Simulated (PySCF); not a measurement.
This PySCF input asks for the NMR shieldings of `ClS(=O)(=O)c1ccc(F)cc1`, C6H4ClFO2S; the geometry comes from GFN2-xTB.

```python
import basis_set_exchange as bse
import numpy as np
from pyscf import gto, dft
from pyscf.prop import nmr

atoms = """
O     2.636356   -1.791555   -0.197066
S     2.314159   -0.482609    0.266529
O     2.801479   -0.039356    1.530606
Cl    3.025935    0.826428   -1.129612
C     0.575182   -0.171145    0.116963
C     0.015326    0.817826    0.897494
C    -1.335500    1.087095    0.762527
C    -2.067248    0.350764   -0.157979
F    -3.375096    0.607313   -0.292438
C    -1.499314   -0.641592   -0.943868
C    -0.147875   -0.903263   -0.800594
H     0.636073    1.349817    1.599713
H    -1.823051    1.849289    1.348497
H    -2.110657   -1.185040   -1.645923
H     0.349817   -1.665984   -1.376762
"""
names = dict.fromkeys(["O", "S", "Cl", "C", "F", "H"], "pcSseg-1")
basis = {el: gto.basis.parse(bse.get_basis(n, elements=[el], fmt="nwchem")) for el, n in names.items()}
mol = gto.M(atom=atoms, basis=basis, charge=0, verbose=0)
mf = dft.RKS(mol, xc="PBE0")
mf.grids.level = 2
mf.grids.alignment = dft.numint.BLKSIZE   # the property module wants whole blocks of grid points
mf.conv_tol = 1e-9
mf.kernel()

calc = nmr.RKS(mf)   # GIAO
C = mf.mo_coeff
Co = C[:, mf.mo_occ > 0]
resp = mf.gen_response(singlet=True, hermi=2)
def vind(x):   # induced exchange potential for any number of trial vectors
    d = np.einsum("pi,xij,qj->xpq", C, 2 * x.reshape(-1, C.shape[1], Co.shape[1]), Co, optimize=True)
    return np.einsum("xpq,pi,qj->xij", resp(d - d.transpose(0, 2, 1)), C, Co, optimize=True).ravel()
mo1, _ = nmr.rhf.solve_mo1(calc, with_cphf=vind)
sigma = calc.kernel(mo1)
for i, s in enumerate(sigma):   # ppm
    print("%2d %-2s %9.2f" % (i, mol.atom_pure_symbol(i), np.trace(s) / 3))
```

Q: What are the results?

A: 
```
 0 O      49.94
 1 S     182.17
 2 O      50.03
 3 Cl    292.33
 4 C      38.14
 5 C      52.47
 6 C      64.32
 7 C      10.23
 8 F     272.18
 9 C      64.32
10 C      52.50
11 H      23.42
12 H      24.18
13 H      24.18
14 H      23.43
```

These numbers come from an equivalent density-fitted implementation of the same equations, which agrees with the script to about 0.01 ppm for H and up to a few tenths of a ppm for heavy atoms, so last digits may differ.

Q: Turn these shieldings into chemical shifts. Chemical shifts δ = σref − σ; 17O (σref 336.08) against H2O; 33S (σref 503.73) vs CS2; 35Cl (σref 949.78) vs HCl; TMS for 13C (σref 186.93), 1H (σref 31.72); 19F (σref 170.95) against CFCl3, all at this level.

A: Averaging equivalent atoms: O 0/2: 286.1; S 1: 322; Cl 3: 657; C 7: 176.7; C 4: 148.8; C 5/10: 134.4; C 6/9: 122.6; F 8: -101.2; H 11/14: 8.29; H 12/13: 7.54 ppm. Unscaled 19F shifts against computed CFCl3 carry errors that often reach 10 to 50 ppm. Unscaled 17O shifts of doubly bonded oxygen tend to come out too high, by tens of ppm or more. Experimental scales use liquid or dissolved standards, which lie at an offset from isolated H2O (liquid H2O: subtract about 36 ppm).

Size and cost of the density-fitted run: 221 basis functions, 43 s wall time on 1 thread of an Arm Neoverse V1, shared host.
